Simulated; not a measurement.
Results of a calculation; reference values are marked as such.
Kinetic energies: the exact non-interacting value of the Kohn-Sham orbitals and orbital-free approximations, in hartree. Species: Mn2+ [Ar] 3d5; Ra2+ [Rn]. Level of theory: non-relativistic Kohn-Sham, r2SCAN, spin-polarised, spherical densities, point nucleus; meta-GGA in the generalised Kohn-Sham scheme (a radial shooting solver on a logarithmic mesh with Libxc functionals). Every spin shell is full or empty, so the densities are truly spherical. Functionals are evaluated on that one density, not self-consistently.

[
 {"functional": "exact", "Mn2+": "1149.26", "Ra2+": "23093.5"},
 {"functional": "Thomas-Fermi", "Mn2+": "1073.5", "Ra2+": "22065"},
 {"functional": "von Weizsacker", "Mn2+": "606.84", "Ra2+": "7919.8"},
 {"functional": "TF + vW/9", "Mn2+": "1140.9", "Ra2+": "22945"},
 {"functional": "TF + vW/5", "Mn2+": "1194.8", "Ra2+": "23649"},
 {"functional": "LC94", "Mn2+": "1149.5", "Ra2+": "23104"},
 {"functional": "APBEK", "Mn2+": "1150.6", "Ra2+": "23109"},
 {"functional": "Pearson", "Mn2+": "1134.2", "Ra2+": "22912"},
 {"functional": "LKT", "Mn2+": "1442.9", "Ra2+": "26645"},
 {"functional": "PG1", "Mn2+": "1383.7", "Ra2+": "25860"},
 {"functional": "DePristo-Kress", "Mn2+": "1148.7", "Ra2+": "23052"}
]

Of two timed runs behind this, the shorter needed 0.33 s of wall time and the longer 0.59 s, on one thread (processor not recorded).
